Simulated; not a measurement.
Mg(vinyl)2 (C₄H₆Mg), relaxed as a singlet with RKS PBE0-D4/def2-SVP, starting from the GFN2-xTB geometry. Force threshold 0.02 eV/Å.

Start:

```csv
atom,x (Å),y (Å),z (Å)
Mg1,0.157,0.915,0.799
C2,1.451,-0.349,-0.278
C3,2.753,-0.405,-0.044
H4,1.088,-1.007,-1.076
H5,3.237,0.196,0.719
H6,3.427,-1.057,-0.602
C7,-1.936,0.959,0.631
C8,-2.372,-0.001,-0.167
H9,-2.698,1.609,1.064
H10,-1.685,-0.700,-0.646
H11,-3.424,-0.160,-0.400
```

Question: Estimate the energy that the relaxation releases and the steps that it takes.

Answer: 10.7 kcal/mol, in 17 steps; 38 s on 4 threads of AMD EPYC 7R43 on a shared host. The force fell under the threshold at step 16, but the optimiser went on. No frequencies were taken in this run, so the end may be a saddle point.

Question: Does the start keep its bonding?

Answer: By distances, no bond broke or formed. The bond that changes most is C7–C8, from 1.32 to 1.34 Å (atoms count from 1).

Question: Predict the relaxed structure.

Answer: 
```
atom   x (Å)   y (Å)   z (Å)
 Mg1   0.006   0.075  -0.066
  C2   1.912  -0.596  -0.573
  C3   3.004  -0.257   0.136
  H4   2.117  -1.249  -1.436
  H5   2.962   0.389   1.025
  H6   4.018  -0.600  -0.120
  C7  -1.901   0.736   0.444
  C8  -3.012   0.147  -0.033
  H9  -2.093   1.589   1.115
 H10  -2.985  -0.716  -0.714
 H11  -4.029   0.483   0.222
```
Bond lengths: 2 × C–Mg 2.08 Å; 2 × C–C 1.34 Å; 6 × C–H 1.10 Å.
